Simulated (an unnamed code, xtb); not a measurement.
C4H9GeNO: 5 structures ranked

5 gas-phase structures of C4H9GeNO, from a drawn sample of its isomers (lower ones may exist). Each was relaxed with GFN2-xTB; where two conformers were screened, the lower at r2SCAN-D4/def2-SVP is listed:

A. `C[C@@H]1CC(=O)[NH][GeH2]1`, a singlet
B. `C=[CH][GeH2][NH]C(C)=O`, a singlet
C. `NC(=O)C1[CH2][GeH2][CH2]1`, a singlet
D. `C/[C]([GeH3])=C/NC=O`, a singlet
E. `O=[C]1NCC[CH2][GeH2]1`, a singlet

Problem. Make a reasoned guess at their ranking by r2SCAN-D4/def2-SVP single-point energy.

Solution. Calculated order at r2SCAN-D4/def2-SVP: A (0.0), E (64.2), B (85.9), C (108.3), D (149.2) kJ/mol.

Energies above the lowest of each column, in kJ/mol; the last columns are at PBE0-D3(BJ)/def2-SVP geometries and were run for some of them only (a dash: not run or not comparable):

```csv
structure,GFN2-xTB,HF/STO-3G,r2SCAN-D4/def2-SVP,PBE0-D3(BJ)/def2-SVP,CCSD(T)/def2-SVP + ΔMP2/def2-TZVPP
A,0.0,0.0,0.0,0.0,0.0
E,68.6,66.9,64.2,63.4,74.1
B,99.8,183.2,85.9,92.6,63.7
C,118.0,191.7,108.3,–,–
D,122.0,262.4,149.2,–,–
```

Every level run on A puts it lowest or level with the lowest. CCSD(T)/def2-SVP + ΔMP2/def2-TZVPP orders those it was run on as A (0.0), B (63.7), E (74.1) kJ/mol. Flexible structures stand in one conformer each, not always the lowest. Frequencies (GFN2-xTB) were run for A, B, E alone. ΔMP2 is the change of the MP2 energy from the smaller to the larger basis.

Over these structures GFN2-xTB departs from r2SCAN-D4/def2-SVP by 11.0 kJ/mol on average once a common shift is removed. The r2SCAN-D4/def2-SVP energy: about 2.7 s on a shared host (unnamed code).

Hardware for the timed runs behind this: 4 threads of Arm Neoverse V1. The machines were shared, and the unnamed code was a development build.
